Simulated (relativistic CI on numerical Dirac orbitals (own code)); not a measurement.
# Line list: Electric-dipole lines, Ra LXXX

Calculated at this level of theory: Dirac-Coulomb-Breit CI, separate exchange-only KLI orbitals for each configuration, a model potential for QED, unscaled Slater integrals (own radial code, finite nucleus).

CI space (outside the closed core 1s2): 2s2.2p5, 2s.2p6, 2s2.2p4.3s, 2p6.3s, 2s2.2p4.3p, 2p6.3p, 2s2.2p4.3d, 2p6.3d, 2s.2p5.3s, 2s.2p5.3p, 2s.2p5.3d, 2s2.2p4.4s, 2s2.2p4.4p, 2s2.2p4.4d, 2s2.2p4.4f, 2s2.2p3.3s2. Levels of other configurations are missing.

```tsv
λ vac (Å)	Lower	Upper	A (s⁻¹)	log gf	S velocity/length
0.7514	2s2.2p5 2P°_1/2 [2]	2s2.2p4.3d 2D_3/2 [130]	2.89e+15	-0.01	0.99
0.7538	2s2.2p5 2P°_3/2 [1]	2s2.2p4.3d 2D_3/2 [55]	3.81e+15	0.11	0.99
0.7541	2s2.2p5 2P°_3/2 [1]	2s2.2p4.3d 2F_5/2 [54]	2.90e+15	0.17	0.99
0.7542	2s2.2p5 2P°_3/2 [1]	2s2.2p4.3d 4P_1/2 [53]	3.82e+15	-0.19	0.98
0.7552	2s.2p6 2S_1/2 [3]	2s.2p5.3d 2P°_3/2 [139]	3.47e+15	0.07	0.99
0.9164	2s2.2p5 2P°_3/2 [1]	2s2.2p4.3d 2D_5/2 [25]	2.09e+15	0.20	0.99
0.9169	2s2.2p5 2P°_1/2 [2]	2s2.2p4.3d 2P_1/2 [63]	6.18e+15	0.19	0.98
0.9173	2s2.2p5 2P°_1/2 [2]	2s2.2p4.3d 2D_3/2 [62]	5.91e+15	0.47	0.99
0.9180	2s.2p6 2S_1/2 [3]	2s.2p5.3d 2P°_3/2 [90]	4.39e+15	0.35	0.99
0.9198	2s2.2p5 2P°_3/2 [1]	2s2.2p4.3d 2P_3/2 [24]	4.15e+15	0.32	0.98
0.9198	2s2.2p5 2P°_3/2 [1]	2s2.2p4.3d 2D_5/2 [23]	3.56e+15	0.43	0.99
0.9232	2s.2p6 2S_1/2 [3]	2s.2p5.3d 2P°_1/2 [84]	5.92e+15	0.18	0.99
0.9251	2s.2p6 2S_1/2 [3]	2s.2p5.3d 2D°_3/2 [83]	1.75e+15	-0.05	0.99
2.2529	2s2.2p4.3p 2D°_5/2 [8]	2s2.2p4.4d 2F_7/2 [96]	2.13e+14	0.11	0.98
2.6403	2s2.2p4.3p 4D°_7/2 [10]	2s2.2p4.4d 4F_9/2 [102]	2.85e+14	0.47	0.99
2.6406	2s2.2p4.3p 2D°_5/2 [11]	2s2.2p4.4d 2F_7/2 [103]	2.22e+14	0.27	0.99
2.7191	2s2.2p4.3d 2G_7/2 [52]	2s2.2p4.4f 2H°_9/2 [180]	5.64e+14	0.80	1.00
2.7232	2s2.2p4.3d 4D_3/2 [15]	2s2.2p4.4f 2F°_5/2 [109]	3.20e+14	0.33	0.99
2.7241	2s2.2p4.3d 2D_3/2 [19]	2s2.2p4.4f 2F°_5/2 [118]	5.54e+14	0.57	1.00
2.7248	2s2.2p4.3d 2F_7/2 [16]	2s2.2p4.4f 2G°_9/2 [107]	5.61e+14	0.80	1.00
2.7248	2s2.2p4.3d 4D_5/2 [17]	2s2.2p4.4f 2G°_7/2 [108]	4.27e+14	0.58	1.00
2.8180	2s2.2p4.3d 4D_7/2 [56]	2s2.2p4.4f 4G°_9/2 [185]	5.55e+14	0.82	1.00
2.8195	2s2.2p4.3d 2G_9/2 [59]	2s2.2p4.4f 2H°_11/2 [188]	5.77e+14	0.92	1.00
2.8222	2s2.2p4.3d 2F_7/2 [20]	2s2.2p4.4f 2G°_9/2 [113]	5.08e+14	0.78	1.00
2.8227	2s2.2p4.3d 4F_9/2 [21]	2s2.2p4.4f 4G°_11/2 [112]	5.77e+14	0.92	1.00
2.8300	2s2.2p4.3d 2F_7/2 [61]	2s2.2p4.4f 2G°_9/2 [191]	4.84e+14	0.76	1.00
2.8318	2s2.2p4.3d 2D_5/2 [25]	2s2.2p4.4f 2F°_7/2 [119]	5.71e+14	0.74	1.00
2.8516	2s2.2p4.3d 2P_3/2 [24]	2s2.2p4.4f 2D°_5/2 [116]	3.93e+14	0.46	1.00
2.8518	2s2.2p4.3d 2D_5/2 [23]	2s2.2p4.4f 2F°_7/2 [114]	4.33e+14	0.63	1.00
11.519	2s2.2p4.3s 4P_5/2 [4]	2s2.2p4.3p 4D°_7/2 [10]	9.05e+12	0.16	1.04
```

Terms are leading LS components. Brackets give the number of a level in order of energy, since labels repeat. The list gives strong lines, with weight on those to low levels, among the lowest 193 of 205 levels, so that lines to higher ones, which can be the strongest, are missing. Levels whose partners in the same complex of configurations lie outside the list can be far off, and so can their lines. Rates are taken at the computed energies, electric ones in the length gauge. A velocity-to-length ratio far from 1 marks an uncertain rate.

At this charge energies of transitions that change n are usually good to better than 1 %, and those within a shell (Δn = 0) to a few per cent.

LS names give the leading component of a level, which can be under half, so a name can repeat, a term be missing and a line seem to break the LS rules.

Time and hardware: the run behind this needed 0.45 s (wall time) on one thread (processor not recorded).
